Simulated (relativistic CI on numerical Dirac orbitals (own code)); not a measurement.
## Electric-dipole transitions in Cf19+

These numbers are calculated, not measured: Dirac-Coulomb-Breit CI, separate exchange-only KLI orbitals for each configuration, model QED (radiative potential, 1s self-energy scaled to tabulated hydrogen-like ionisation energies), unscaled Slater integrals (own radial code, finite nucleus).

CI space (outside the closed core [Xe] 4f14): 5d¹⁰6s, 5d¹⁰5f, 5d¹⁰6p, 5d¹⁰6d, 5d⁹6s5f, 5d¹⁰6f, 5d⁹6s², 5d¹⁰6g, 5d¹⁰5g, 5d¹⁰7s, 5d⁹6s5g. Double excitations out of closed p, d and f shells are left out; levels of such configurations are missing from the list, as are those of other unlisted configurations, and high levels can miss mixing partners.

```csv
λ vac (nm),Lower,Upper,A (s⁻¹),log gf,S velocity/length
6.8814,5d¹⁰6s ²S1/2 [1],5d⁹6s5f ²P°3/2 [53],7.32e+12,1.32,0.59
6.8823,5d¹⁰6s ²S1/2 [1],5d⁹6s5f ²P°1/2 [52],7.28e+12,1.01,0.58
9.4270,5d⁹6s5f ⁴P°3/2 [10],5d⁹6s5g ⁴D5/2 [58],3.35e+11,0.43,0.88
9.4466,5d⁹6s5f ²P°1/2 [12],5d⁹6s5g ²D3/2 [62],4.59e+11,0.39,0.89
9.4918,5d⁹6s5f ²P°3/2 [16],5d⁹6s5g ⁴G5/2 [69],3.66e+11,0.47,0.90
9.4986,5d⁹6s5f ⁴P°3/2 [10],5d⁹6s5g ⁴D3/2 [57],3.92e+11,0.33,0.89
9.5057,5d⁹6s5f ⁴H°7/2 [33],5d⁹6s5g ⁴I9/2 [81],7.23e+11,0.99,0.90
9.5258,5d⁹6s5f ⁴P°5/2 [13],5d⁹6s5g ⁴D7/2 [61],3.32e+11,0.56,0.88
9.5385,5d⁹6s5f ²H°9/2 [15],5d⁹6s5g ²I11/2 [63],6.93e+11,1.06,0.91
9.5388,5d⁹6s5f ⁴G°9/2 [20],5d⁹6s5g ²H11/2 [71],2.59e+11,0.63,0.91
9.5475,5d⁹6s5f ²H°9/2 [36],5d⁹6s5g ⁴I11/2 [82],5.36e+11,0.94,0.90
9.5577,5d⁹6s5f ⁴F°7/2 [18],5d⁹6s5g ⁴G9/2 [66],3.99e+11,0.74,0.90
9.5605,5d⁹6s5f ²F°5/2 [24],5d⁹6s5g ²G7/2 [74],4.84e+11,0.72,0.91
9.5682,5d⁹6s5f ⁴H°11/2 [14],5d⁹6s5g ⁴I13/2 [60],6.16e+11,1.07,0.90
9.5748,5d⁹6s5f ²G°7/2 [22],5d⁹6s5g ²H9/2 [72],4.65e+11,0.81,0.91
9.5802,5d⁹6s5f ⁴G°5/2 [43],5d⁹6s5g ⁴H7/2 [90],5.48e+11,0.78,0.91
9.5869,5d⁹6s5f ⁴F°5/2 [19],5d⁹6s5g ⁴G7/2 [67],3.57e+11,0.59,0.90
9.6096,5d⁹6s5f ⁴G°9/2 [20],5d⁹6s5g ⁴G11/2 [68],2.80e+11,0.67,0.90
9.6131,5d⁹6s5f ⁴P°5/2 [13],5d⁹6s5g ⁴D5/2 [58],3.21e+11,0.43,0.91
9.6413,5d⁹6s5f ²D°5/2 [37],5d⁹6s5g ⁴D7/2 [80],4.51e+11,0.70,0.89
9.6612,5d¹⁰5f ²F°5/2 [2],5d¹⁰5g ²G7/2 [35],7.04e+11,0.90,0.91
9.6722,5d⁹6s5f ²D°3/2 [21],5d⁹6s5g ²F5/2 [64],4.49e+11,0.58,0.89
9.6824,5d⁹6s5f ⁴F°9/2 [25],5d⁹6s5g ²H11/2 [71],3.57e+11,0.78,0.91
9.6916,5d⁹6s5f ⁴G°7/2 [44],5d⁹6s5g ⁴G9/2 [88],4.31e+11,0.78,0.90
9.6975,5d⁹6s5f ²H°11/2 [23],5d⁹6s5g ²I13/2 [65],6.04e+11,1.08,0.90
9.7049,5d⁹6s5f ⁴H°13/2 [17],5d⁹6s5g ⁴I15/2 [59],7.26e+11,1.22,0.90
9.7089,5d⁹6s5f ²H°9/2 [45],5d⁹6s5g ²I11/2 [87],5.28e+11,0.95,0.91
9.7332,5d⁹6s5f ²F°7/2 [28],5d⁹6s5g ²G9/2 [77],3.90e+11,0.74,0.92
9.7386,5d⁹6s5f ²H°11/2 [42],5d⁹6s5g ²I13/2 [84],7.18e+11,1.15,0.90
9.7390,5d⁹6s5f ²F°7/2 [27],5d⁹6s5g ²G9/2 [73],5.59e+11,0.90,0.90
9.7478,5d⁹6s5f ²G°9/2 [47],5d⁹6s5g ²H11/2 [89],6.50e+11,1.05,0.90
9.7554,5d⁹6s5f ⁴F°9/2 [25],5d⁹6s5g ⁴G11/2 [68],2.72e+11,0.67,0.90
9.7617,5d⁹6s5f ²G°9/2 [29],5d⁹6s5g ²H11/2 [76],5.68e+11,0.99,0.91
9.7652,5d⁹6s5f ⁴G°11/2 [26],5d⁹6s5g ⁴H13/2 [70],6.23e+11,1.10,0.91
9.7991,5d⁹6s5f ²F°5/2 [30],5d⁹6s5g ²G7/2 [75],5.33e+11,0.79,0.92
9.8683,5d¹⁰5f ²F°7/2 [3],5d¹⁰5g ²G9/2 [34],7.00e+11,1.01,0.91
13.896,5d¹⁰5f ²F°7/2 [3],5d¹⁰6d ²D5/2 [7],8.91e+10,0.19,0.87
14.254,5d¹⁰5f ²F°5/2 [2],5d¹⁰6d ²D3/2 [6],9.39e+10,0.06,0.87
16.182,5d¹⁰6p ²P°1/2 [4],5d¹⁰6d ²D3/2 [6],1.91e+11,0.48,0.99
20.418,5d¹⁰6d ²D3/2 [6],5d¹⁰6f ²F°5/2 [50],1.65e+11,0.79,0.97
20.792,5d¹⁰6s ²S1/2 [1],5d¹⁰6p ²P°3/2 [5],6.44e+10,0.22,0.61
21.729,5d¹⁰6d ²D5/2 [7],5d¹⁰6f ²F°7/2 [51],1.53e+11,0.94,0.96
22.879,5d¹⁰6f ²F°5/2 [50],5d¹⁰6g ²G7/2 [54],1.53e+11,0.98,0.98
23.362,5d¹⁰6f ²F°7/2 [51],5d¹⁰6g ²G9/2 [55],1.53e+11,1.10,0.98
23.584,5d¹⁰6p ²P°3/2 [5],5d¹⁰6d ²D5/2 [7],9.28e+10,0.67,0.96
```

Terms are leading LS components. Brackets give the number of a level in order of energy, since labels repeat. The list gives strong lines, with weight on those to low levels. Levels whose partners in the same complex of configurations lie outside the list can be far off, and so can their lines. Rates are taken at the computed energies, electric ones in the length gauge. A velocity-to-length ratio far from 1 marks an uncertain rate.

At this charge transitions that keep the count of f electrons are usually good to a few per cent. Levels that differ in their count of f electrons can be misplaced by several ten thousand cm⁻¹, since the correlation energy of f electrons is missing or only estimated; rates across such gaps can be off by orders of magnitude.

LS names give the leading component of a level, which can be under half, so a name can repeat, a term be missing and a line seem to break the LS rules.

Timing: the run behind this took 1 s on one thread of Arm Neoverse V1. The host was shared with other jobs.
